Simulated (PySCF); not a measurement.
Telling isomers of C$_{4}$H$_{3}$F$_{3}$O$_{2}$ apart by NMR

[PySCF 2.14: J couplings at B3LYP/pcJ-1 (spin–dipole term left out of most H,H and C,H couplings); PBE0/pcSseg-1 with gauge-including orbitals; structure optimised with PBE0-D3(BJ)/def2-SVP; no solvent; no relativistic terms; averaged over atoms made equivalent by symmetry, fast rotation or ring inversion; a single conformation]

Referencing at the same level of theory: 1H and 13C against TMS. Multiplet labels drop J under 1 Hz and among equivalent protons, and merge close values. Unscaled 3J(H,H) run several per cent high. One-bond C–F couplings are unscaled and too large by tens of Hz. Shifts are as computed. Against solution values, carbons near 30 ppm lie about +2 ppm off and those near 130 ppm about +5 ppm. Of 1211 compounds with measured shifts, 218 miss one by over three times the rms of a fit or turn the order of signals round; such compounds aren't used in these exercises.

(1) Tabulate the signals of `COC(=O)C(F)=C(F)F`, `O=C1CO[C@@H]1C(F)(F)F` and their relative energies.

(2) What is the quickest way to tell COC(=O)C(F)=C(F)F from O=C1CO[C@@H]1C(F)(F)F?

## Answers

(1) 
```json
{"SMILES": "COC(=O)C(F)=C(F)F", "carbon types": "3×C 1×CH3", "δC": "167.7, 164.4, 127.2, 52.4", "δH": "3.81 (s, 3H)", "E rel. (kcal/mol)": "3.4"}
{"SMILES": "O=C1CO[C@@H]1C(F)(F)F", "carbon types": "2×C 1×CH 1×CH2", "δC": "199.2, 126.6, 100.8, 95.4", "δH": "5.53 (m, 1H), 5.38 (m, 1H), 5.15 (m, 1H)", "E rel. (kcal/mol)": "0.0"}
```

Energies are electronic energies at PBE0/pcSseg-1 on these geometries, without zero-point or thermal terms, each for the one conformer computed, which needn't be the lowest.

(2) Both give the same number of carbon signals, but DEPT or the intensities differ. The first has a methyl carbon bonded to O (CH3) at 52.4 ppm, the second an sp3 CH bonded to O, α to a carbonyl at 100.8 ppm. Their most deshielded carbons lie at 167.7 and 199.2 ppm. In the proton spectra the most deshielded non-exchanging signals are 3.81 (s, 3H) and 5.53 (m, 1H).

Wall-clock times with 12 atoms in the input: PBE0/pcSseg-1 NMR shielding (2 runs), 19 s each; B3LYP/pcJ-1 indirect spin-spin coupling (2 runs), 61 s each. They ran on one thread (processor not recorded). Each time covers all that its run computed.
